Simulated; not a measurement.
Results of a calculation; reference values are marked as such.
The iridium ion Ir34+, configuration [Kr] 4d5 5s2 (not the ground configuration). Level of theory: non-relativistic Kohn-Sham, Wu-Cohen GGA, spin-polarised, spherical densities, point nucleus; open shells are filled with parallel spins first (spin-orbit coupling, left out, can overturn this in heavy ions); relativity is left out, which matters for an element this heavy (a radial shooting solver on a logarithmic mesh with Libxc functionals).

Normalised radial functions P(r) = r R(r), r in bohr:

r           4d up  4d down
0.001247   0.0000   0.0000
0.001831   0.0001   0.0001
0.002709   0.0003   0.0003
0.003977   0.0008   0.0008
0.005886   0.0024   0.0024
0.008642   0.0071   0.0071
0.01279    0.0206   0.0206
0.01878    0.0561   0.0561
0.02779    0.1452   0.1451
0.0408     0.3328   0.3326
0.06038    0.6642   0.6635
0.08864    1.0314   1.0301
0.1312     1.0485   1.0463
0.1926     0.2045   0.2019
0.2828    -1.2135  -1.2140
0.4185    -1.7739  -1.7699
0.6144    -0.9390  -0.9438
0.9093    -0.1615  -0.1656
1.335     -0.0065  -0.0069
1.976     0.0000  0.0000

4d up: eigenvalue -1515.5 eV, 1 radial node at r = 0.204 bohr, <r> = 0.408 bohr, 90 % of the charge inside 0.594 bohr. 4d down (empty): eigenvalue -1502.6 eV, 1 radial node at r = 0.204 bohr, <r> = 0.409 bohr, 90 % of the charge inside 0.596 bohr.

Cost: the calculation behind this needed 0.28 s (wall time) on one thread (processor not recorded).
